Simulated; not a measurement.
`C[Se]P` + `[NH2][ZnH]` → `P[NH][ZnH]` + `C[SeH]` at 700 K and 1 bar (ligand exchange at a P–Se bond).

Calculated with an electronic-structure code (gas phase, PBE0-D4/def2-TZVP geometries, no zero-point term in ΔE). CBS: MP2 limit from def2 TZ/QZ plus the TZ coupled-cluster correction, frozen cores. For Se outer-core shells are correlated without core-valence functions, which leaves a few kJ/mol of doubt a bond. Scalar relativity is left out up to krypton. One conformer a species, not always the lowest.

```
     species  CCSD(T)/CBS energy (Eh)  H − E (kJ/mol)  S (J/(mol·K))
    `C[Se]P`              -2782.70431           204.7          409.8
`[NH2][ZnH]`              -1834.88092           121.1          319.1
`P[NH][ZnH]`              -2176.41496           161.8          396.2
    `C[SeH]`              -2441.15625           157.6          325.3
```

H − E and S are ideal-gas, rigid-rotor, harmonic terms from PBE0-D4/def2-TZVP, for one conformer and one mirror image of each species. 1 Eh = 2625.50 kJ/mol, R = 8.31446 J/(mol·K).

Question: By hand: ΔE, ΔH, ΔS and ΔG.

Answer: ΔE = (-2176.41496) + (-2441.15625) − (-2782.70431) − (-1834.88092) = 0.01402 Eh = 36.8 kJ/mol. Δ(H − E) = 161.8 + 157.6 − 204.7 − 121.1 = -6.4, so ΔH = 30.4 kJ/mol. ΔS = 396.2 + 325.3 − 409.8 − 319.1 = -7.4 J/(mol·K). ΔG = 30.4 − 700 × (-7.4)/1000 = 35.6 kJ/mol.

Question: By hand: the equilibrium constant, and the temperature at which ΔG would vanish if ΔH and ΔS stayed fixed.

Answer: log₁₀ K = −ΔG/(RT ln 10) = -2.7. ΔH and −TΔS have one sign here, so there is no such temperature.

The number of gas molecules stays the same, so ΔS is small and ΔH decides. A doubt of 5 kJ/mol in ΔE shifts log₁₀ K by 0.4 here. Other conformers and mirror images would add mixing entropy, several J/(mol·K) or more a flexible species. These are equilibria of isolated gas molecules and say nothing of rates. Largest T1 diagnostic: 0.016 (customary marks: 0.02 for closed shells, 0.045 for open ones).

ΔS is within the doubt of such terms, so its sign, and with it that verdict, could turn.

Wall times of runs on species here (5 to 8 atoms): PBE0-D4/def2-TZVP relaxation (4 runs), 9 to 29 s each; PBE0-D4/def2-TZVP vibrational analysis (4 runs), 24 s to 2.2 min each. They ran on 2 threads of Arm Neoverse V1 (where recorded). Some hosts were shared, and the program was a development build.
